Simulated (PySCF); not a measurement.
¹⁹F chemical shifts

Relativity neglected, one computed conformer, averaged over atoms made equivalent by symmetry, fast rotation or ring inversion, isolated molecule. σ from GIAO-PBE0/pcSseg-1; coordinates at the GFN2-xTB level; PySCF.

Shieldings were converted by a linear fit to measured shifts: ¹⁹F (scatter 6.0 ppm rms, 7.0 ppm with the 5 outliers that the fit left out vs CFCl3, solution or neat liquid, with a term for F on sp3 carbon). Occasional misses reach two or three times the rms, and more in compound classes unlike the fitted ones.

Give the ¹⁹F shifts of `F[C@@H]1C=CCC[C@@H]1C(F)(F)F`, `F[C@@H]1[C@@H]2CC[C@@]1(C(F)(F)F)C2`, `FC(F)O[C@@H]1O[C@@H]1O[SiH3]`, `O=C(F)F`, `C/C(=C/C(=O)O)O[SiH2]CF`.

## Answers


| compound | environment | δ (ppm) |
| --- | --- | --- |
| [F:1][C@@H:2]1[CH:3]=[CH:4][CH2:5][CH2:6][C@@H:7]1[C:8]([F:9])([F:10])[F:11] | F9/10/11: fluorine of a CF3 group (×3) | -72.9 |
| [F:1][C@@H:2]1[CH:3]=[CH:4][CH2:5][CH2:6][C@@H:7]1[C:8]([F:9])([F:10])[F:11] | F1: fluorine on an sp3 carbon | -177.7 |
| [F:1][C@@H:2]1[C@@H:3]2[CH2:4][CH2:5][C@@:6]1([C:7]([F:8])([F:9])[F:10])[CH2:11]2 | F8/9/10: fluorine of a CF3 group (×3) | -75.1 |
| [F:1][C@@H:2]1[C@@H:3]2[CH2:4][CH2:5][C@@:6]1([C:7]([F:8])([F:9])[F:10])[CH2:11]2 | F1: fluorine on an sp3 carbon | -174.9 |
| [F:1][CH:2]([F:3])[O:4][C@@H:5]1[O:6][C@@H:7]1[O:8][SiH3:9] | F3: fluorine of a CF2 group | -86.6 |
| [F:1][CH:2]([F:3])[O:4][C@@H:5]1[O:6][C@@H:7]1[O:8][SiH3:9] | F1: fluorine of a CF2 group | -90.4 |
| O=C(F)F | fluorine bonded to C (×2) | -31.0 |
| C/C(=C/C(=O)O)O[SiH2]CF | fluorine on an sp3 carbon | -272.8 |

Run times: 5 timed runs behind this (PBE0/pcSseg-1 NMR shielding; inputs of 4 to 19 atoms) took 7.1 to 55 s of wall time each (median 44 s), on one thread of various Arm Neoverse and Intel Xeon processors (where recorded). Some hosts were shared, so the times are rough.
